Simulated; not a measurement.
Reaction (ligand exchange at the Si–N bond): `N[SiH2]C(O)O` + HCl → `OC(O)[SiH2]Cl` + NH₃

Computed with an electronic-structure code on PBE0-D4/def2-TZVP structures; ΔE is electronic, products minus reactants. CCSD(T)/CBS is the MP2 limit (def2-TZVPP, def2-QZVPP) plus CCSD(T) − MP2 in def2-TZVPP, frozen cores. This one scheme is used for every species. Functionals use def2-TZVPP. One conformer a species, not always the lowest.

`N[SiH2]C(O)O`:

```xyz
12

N     0.258    1.542    0.684
Si    0.467    0.621   -0.765
C    -0.145   -1.111   -0.263
O     0.395   -1.441    0.989
O    -1.555   -1.024   -0.222
H     0.934    2.251    0.919
H    -0.671    1.840    0.939
H    -0.276    1.123   -1.953
H     1.924    0.597   -1.052
H     0.172   -1.914   -0.939
H     0.386   -0.631    1.520
H    -1.889   -1.852    0.142
```

HCl:

```xyz
2

Cl   -0.580   -0.009   -0.270
H     0.580    0.009    0.270
```

`OC(O)[SiH2]Cl`:

Z-matrix (Å, degrees):
```
C
O 1 1.405
Si 1 1.906 2 104.7
O 1 1.403 2 112.4 3 123.7
H 1 1.097 2 111.4 3 -119.6
H 2 0.964 1 108.6 3 174.6
Cl 3 2.053 1 108.8 2 -174.9
H 3 1.480 1 111.8 2 -55.2
H 3 1.485 1 108.2 2 67.8
H 4 0.963 1 108.6 2 -63.4
```

NH₃:

Cartesian coordinates in Å:
```
N -0.114 0.186 0.179
H -0.116 -0.753 0.559
H -0.617 0.151 -0.699
H 0.848 0.416 -0.039
```

| level | ΔE (kJ/mol) |
| --- | --- |
| revPBE-D4 | -41.8 |
| B97M-V | -44.2 |
| r2SCAN0-D4 | -42.7 |
| CAM-B3LYP-D4 | -36.3 |
| PBE0 | -43.6 |
| r2SCAN0 | -43.0 |
| BHLYP | -41.4 |
| SCS-MP2/def2-TZVPP | -39.7 |

(1) What does CCSD(T)/CBS give? (Estimate.)

Largest T1 diagnostic among the species: 0.012.

Answers

(1) Computed: -41.1 kJ/mol. The listed levels differ from it by -0.7, -3.1, -1.6, 4.8, -2.5, -1.9, -0.3, 1.4 kJ/mol.

At CCSD(T), def2-SVP lies +5.8 kJ/mol from the extrapolated value and def2-TZVPP +3.7 kJ/mol. In def2-TZVPP, CCSD(T) changes the Hartree–Fock value by +9.1 kJ/mol (the triples alone add +0.4 kJ/mol) and MP2 changes it by +6.5 kJ/mol. Leaving LDA and LC-ωPBE aside and taking each functional with its dispersion term where it has one, the values spread over 7.8 kJ/mol, from B97M-V to CAM-B3LYP-D4. LDA lies +13.1 kJ/mol from PBE without D4.

CCSD(T)/CBS has its own doubt, a few kJ/mol and more with outer-core shells, so smaller differences from it don't rank the levels.

Wall-clock times of runs on species here (2 to 12 atoms): revPBE-D4/def2-TZVPP single point (4 runs), 0.2 to 1.9 s each; CAM-B3LYP-D4/def2-TZVPP single point (4 runs), 0.25 to 3.3 s each; LC-wPBE/def2-TZVPP single point (3 runs), 0.75 to 2.5 s each; B97M-V/def2-TZVPP single point (4 runs), 0.7 to 8.5 s each; PBE0-D4/def2-TZVP relaxation (4 runs), 0.65 to 33 s each; CCSD(T)/def2-TZVPP single point (4 runs), 0.25 s to 3.2 min each. They ran on 2 to 4 threads of AMD EPYC 7R13 or Arm Neoverse V2 (where recorded). Some hosts were shared, so the times are rough. The program was a development build.
